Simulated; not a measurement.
Pr, configuration [Xe] 4f3 6s2. Method: Dirac Kohn-Sham, AM05, spin-unpolarised, spherical densities, finite nucleus; open shells are shared between the two j in proportion to 2j + 1; Fermi nuclear charge, rms radius 4.8919 fm; computed with a radial shooting solver on a logarithmic mesh with Libxc functionals.

X-ray form factor f0, the Fourier transform of the density (f0(0) = 59):

sin(theta)/lambda (1/angstrom),f0 (electrons)
0.05,57.508
0.1,54.328
0.15,50.915
0.2,47.547
0.25,44.275
0.3,41.221
0.4,36.012
0.5,31.839
0.6,28.354
0.8,22.892
1,19.200
1.25,16.242
1.5,14.025
2,10.162

The calculation behind this took 0.15 s of wall time on one thread (processor not recorded).
